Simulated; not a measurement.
`NC[SiH](Cl)I` + H₂ → `Cl[SiH2]I` + CH₃NH₂  (hydrogenolysis of the Si–C bond)

Computed with an electronic-structure code on PBE0-D4/def2-TZVP structures; ΔE is electronic, products minus reactants. CCSD(T)/CBS adds triple-zeta CCSD(T) − MP2 to the extrapolated MP2 energy (def2 sets, frozen cores). This one scheme is used for every species. Functionals use def2-TZVPP. B3LYP here is the variant with VWN-RPA as its local correlation; programs differ in this. HSE06 is defined as in plane-wave codes. Elements past krypton have def2 core potentials. For I outer-core shells are correlated without core-valence functions, which leaves a few kJ/mol of doubt a bond. One conformer a species, not always the lowest.

```
             level  ΔE (kJ/mol)  difference from CCSD(T)/CBS
       LDA (SPW92)        -12.7                          6.3
            PBE-D4        -14.8                          4.2
         revPBE-D4         -9.8                          9.2
         r2SCAN-D4        -17.5                          1.5
            B97M-V        -23.8                         -4.8
           PBE0-D4        -19.1                         -0.1
          B3LYP-D4        -20.1                         -1.1
        r2SCANh-D4        -18.7                          0.3
        r2SCAN0-D4        -20.6                         -1.6
          HSE06-D4        -19.4                         -0.4
          BHLYP-D4        -25.3                         -6.3
      CAM-B3LYP-D4        -23.9                         -4.9
           ωB97X-V        -21.7                         -2.7
           ωB97M-V        -18.2                          0.8
            B2PLYP        -28.3                         -9.3
          PBE-QIDH        -22.8                         -3.8
               PBE        -24.7                         -5.7
            revPBE        -30.4                        -11.4
              BLYP        -35.4                        -16.4
            r2SCAN        -20.3                         -1.3
              PBE0        -28.1                         -9.1
             B3LYP        -36.0                        -17.0
           r2SCANh        -21.8                         -2.8
             HSE06        -28.0                         -9.0
             BHLYP        -39.0                        -20.0
         CAM-B3LYP        -33.4                        -14.4
           LC-ωPBE        -27.2                         -8.2
       HF/def2-SVP        -53.6                        -34.6
      MP2/def2-SVP        -22.8                         -3.8
  CCSD(T)/def2-SVP        -30.2                        -11.2
     HF/def2-TZVPP        -51.7                        -32.7
SCS-MP2/def2-TZVPP        -22.9                         -3.9
   CCSD/def2-TZVPP        -27.5                         -8.5
CCSD(T)/def2-TZVPP        -21.6                         -2.6
     HF/def2-QZVPP        -52.2                        -33.2
    MP2/def2-QZVPP        -12.7                          6.3
SCS-MP2/def2-QZVPP        -21.7                         -2.7
      HF/CBS(def2)        -52.2                        -33.2
     MP2/CBS(def2)        -11.5                          7.5
    CCSD/CBS(def2)        -24.9                         -5.9
       CCSD(T)/CBS        -19.0                            0
```

Largest T1 diagnostic among the species: 0.009.

The D4 term adds +15.9 kJ/mol with B3LYP and +9.0 kJ/mol with PBE0; it sums over pairs of atoms, weighted by their polarisabilities, and B3LYP, whose exchange is more repulsive, gets the larger term. In def2-TZVPP, CCSD(T) changes the Hartree–Fock value by +30.1 kJ/mol (the triples alone add +5.9 kJ/mol) and MP2 changes it by +37.7 kJ/mol. From PBE to PBE0 (25 % exact exchange), in def2-TZVPP and without D4, ΔE moves by −3.4 kJ/mol.

CCSD(T)/CBS has its own doubt, a few kJ/mol and more with outer-core shells, so smaller differences from it don't rank the levels.

Wall-clock times of runs on species here (2 to 10 atoms): CCSD(T)/def2-QZVPP single point, 0.15 s on 2 threads; PBE0-D4/def2-TZVPP single point (4 runs), 0.05 to 3.8 s each on 2 to 4 threads; B3LYP-D4/def2-TZVPP single point (4 runs), 0.1 to 6 s each on 2 to 4 threads; r2SCANh-D4/def2-TZVPP single point (4 runs), 0.2 to 6.5 s each on 2 to 4 threads; wB97M-V/def2-TZVPP single point (4 runs), 0.15 to 13 s each on 2 to 4 threads; PBE0-D4/def2-TZVP vibrational analysis (4 runs), 0.15 s to 2.8 min each on 2 to 4 threads. The processor was Arm Neoverse V2 (where recorded). Some hosts were shared, so the times are rough. The program was a development build.
